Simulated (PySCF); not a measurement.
CH$_{5}$AlCl$_{2}$S, singlet, at the geometry of the source list; PySCF with HF/6-31G, COSMO(methanol).

The PySCF input:
```python
from pyscf import gto, scf, solvent

mol = gto.Mole()
mol.atom = '''
    Al    0.984800   -0.198500    0.052700
    Cl    2.123600   -1.249300   -1.278800
    Cl    1.237000   -0.645600    2.046900
    C     0.079100    1.508400   -0.425200
    H    -0.653200    1.814300    0.324800
    H    -0.442000    1.451400   -1.383800
    H     0.777100    2.340500   -0.516700
    S    -1.319000   -1.632000   -0.217800
    H    -0.879200   -2.507000    0.682200
    H    -1.908100   -0.882200    0.715600
'''
mol.basis = '6-31g'
mol.charge = 0
mol.spin = 0
mol.verbose = 4
mol.build()

mf = scf.RHF(mol)
mf = mf.PCM()
mf.with_solvent.method = 'COSMO'
mf.with_solvent.eps = 32.613
mf.kernel()
```

What the program printed (banner, timings and long lists left out):

```
PySCF version 2.14.0

[INPUT] verbose = 4
[INPUT] num. atoms = 10
[INPUT] num. electrons = 74
[INPUT] charge = 0
[INPUT] spin (= nelec alpha-beta = 2S) = 0
[INPUT] symmetry False subgroup None
[INPUT] Mole.unit = angstrom
[INPUT] Symbol           X                Y                Z      unit          X                Y                Z       unit  Magmom
[INPUT]  1 Al     0.984800000000  -0.198500000000   0.052700000000 AA    1.861002287472  -0.375110635726   0.099588566765 Bohr   0.0
[INPUT]  2 Cl     2.123600000000  -1.249300000000  -1.278800000000 AA    4.013022398126  -2.360834847419  -2.416581768094 Bohr   0.0
[INPUT]  3 Cl     1.237000000000  -0.645600000000   2.046900000000 AA    2.337591216087  -1.220007186019   3.868080404372 Bohr   0.0
[INPUT]  4 C      0.079100000000   1.508400000000  -0.425200000000 AA    0.149477336453   2.850462886294  -0.803511548165 Bohr   0.0
[INPUT]  5 H     -0.653200000000   1.814300000000   0.324800000000 AA   -1.234369104566   3.428530107798   0.613783045259 Bohr   0.0
[INPUT]  6 H     -0.442000000000   1.451400000000  -1.383800000000 AA   -0.835258947058   2.742748497194  -2.615003011173 Bohr   0.0
[INPUT]  7 H      0.777100000000   2.340500000000  -0.516700000000 AA    1.468506171400   4.422903994545  -0.976421488563 Bohr   0.0
[INPUT]  8 S     -1.319000000000  -1.632000000000  -0.217800000000 AA   -2.492548758301  -3.084033035290  -0.411582349930 Bohr   0.0
[INPUT]  9 H     -0.879200000000  -2.507000000000   0.682200000000 AA   -1.661447208718  -4.737543394285   1.289171162178 Bohr   0.0
[INPUT] 10 H     -1.908100000000  -0.882200000000   0.715600000000 AA   -3.605786418283  -1.667116387091   1.352288014739 Bohr   0.0

nuclear repulsion = 412.428328613646
number of shells = 43
number of NR pGTOs = 226
number of NR cGTOs = 71
basis = 6-31g
ecp = {}

******** <class 'pyscf.solvent._attach_solvent.PCMRHF'> ********
method = PCMRHF
initial guess = minao
damping factor = 0
level_shift factor = 0
DIIS = <class 'pyscf.scf.diis.CDIIS'>
diis_start_cycle = 1
diis_space = 8
diis_damp = 0
SCF conv_tol = 1e-09
SCF conv_tol_grad = None
SCF max_cycles = 50
direct_scf = True
direct_scf_tol = 1e-13
******** <class 'pyscf.solvent.pcm.PCM'> (In testing) ********

WARN: PCM is an experimental feature. It is still in testing.
Features and APIs may be changed in the future.

lebedev_order = 29 (302 grids per sphere)
eps = 32.613
frozen = False
Set gradient conv threshold to 3.16228e-05
Initial guess from minao.
PCM E_diel = -0.000571395882201162
Solvent Energy = -0.000571395882201162
init E= -1599.54201890889
  HOMO = -0.294974814142538  LUMO = 0.0618696564792391  gap/eV = 9.71023
PCM E_diel = -0.0324890673858734
Solvent Energy = -0.0324890673858734
cycle= 1 E= -1599.15707845536  delta_E= 0.385  |g|= 0.326  |ddm|= 2.63
  HOMO = -0.40459415495499  LUMO = 0.113679769922225  gap/eV = 14.10295
PCM E_diel = -0.0241203951460037
Solvent Energy = -0.0241203951460037
cycle= 2 E= -1599.20186034054  delta_E= -0.0448  |g|= 0.0825  |ddm|= 0.747
  HOMO = -0.4041811574578  LUMO = 0.115768027350077  gap/eV = 14.14854
PCM E_diel = -0.024152415126844
Solvent Energy = -0.024152415126844
cycle= 3 E= -1599.20462111225  delta_E= -0.00276  |g|= 0.022  |ddm|= 0.171
  HOMO = -0.403841779771735  LUMO = 0.118143178391929  gap/eV = 14.20393
PCM E_diel = -0.0237963987314015
Solvent Energy = -0.0237963987314015
cycle= 4 E= -1599.20488919372  delta_E= -0.000268  |g|= 0.00356  |ddm|= 0.0615
  HOMO = -0.404479484639685  LUMO = 0.117913631527242  gap/eV = 14.21504
PCM E_diel = -0.0237294356077557
Solvent Energy = -0.0237294356077557
cycle= 5 E= -1599.20490036598  delta_E= -1.12e-05  |g|= 0.000689  |ddm|= 0.0146
  HOMO = -0.40458031454761  LUMO = 0.117944883352439  gap/eV = 14.21863
PCM E_diel = -0.0237109351330044
Solvent Energy = -0.0237109351330044
cycle= 6 E= -1599.20490080772  delta_E= -4.42e-07  |g|= 0.000202  |ddm|= 0.00241
  HOMO = -0.404549382450069  LUMO = 0.117949634237381  gap/eV = 14.21792
PCM E_diel = -0.0237047286818871
Solvent Energy = -0.0237047286818871
cycle= 7 E= -1599.20490084007  delta_E= -3.24e-08  |g|= 6.32e-05  |ddm|= 0.000615
  HOMO = -0.404563755339811  LUMO = 0.117944703517758  gap/eV = 14.21818
PCM E_diel = -0.0237026532422649
Solvent Energy = -0.0237026532422649
cycle= 8 E= -1599.20490084301  delta_E= -2.93e-09  |g|= 1.16e-05  |ddm|= 0.000206
  HOMO = -0.404563433546034  LUMO = 0.117944718945486  gap/eV = 14.21817
PCM E_diel = -0.0237024456173921
Solvent Energy = -0.0237024456173921
cycle= 9 E= -1599.2049008431  delta_E= -9.41e-11  |g|= 3.36e-06  |ddm|= 3.87e-05
  HOMO = -0.404563051301331  LUMO = 0.117944769293732  gap/eV = 14.21816
PCM E_diel = -0.0237023996391822
Solvent Energy = -0.0237023996391822
Extra cycle  E= -1599.20490084312  delta_E= -1.75e-11  |g|= 1.28e-06  |ddm|= 9.59e-06
converged SCF energy = -1599.20490084312
```
